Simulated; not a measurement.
An input meant for In2P (charge 0, doublet; atoms displaced at random, 0.08 Å in each coordinate).

```yaml
crystal:
  periodic: [false, false, false]
  atoms:
    - {symbol: In, position_ang: [-1.752452, 1.194763, -0.506274]}
    - {symbol: In, position_ang: [1.183811, -1.820188, 0.556701]}
    - {symbol: P, position_ang: [0.557908, 0.597281, -0.311279]}
basis:
  gaussian: {orbitals: def2-TZVP}
magnetization: {spin_polarized: true, initial_magnetization: 2}
hamiltonian: {xc: {name: SPW92}, pseudopotentials: {relativity: none}}
output: {forces: true}
```

```sh
$ dft run in.yaml --threads 4 --pin off --events-out ev --progress --plain --max-ram 3916MiB
```

**Question.** Predict how the program answers.

**Answer.** The program refused the input. The number of unpaired electrons doesn't fit the electron count.
```
Error: a molecule whose nuclei and cores have a total charge of 57 cannot have a net charge of 0 together with 2 unpaired electrons
```

The run behind this (3 atoms in its input) lasted 0.05 s of wall time on 4 threads of Arm Neoverse V1. The host was shared, and the program was a development build.
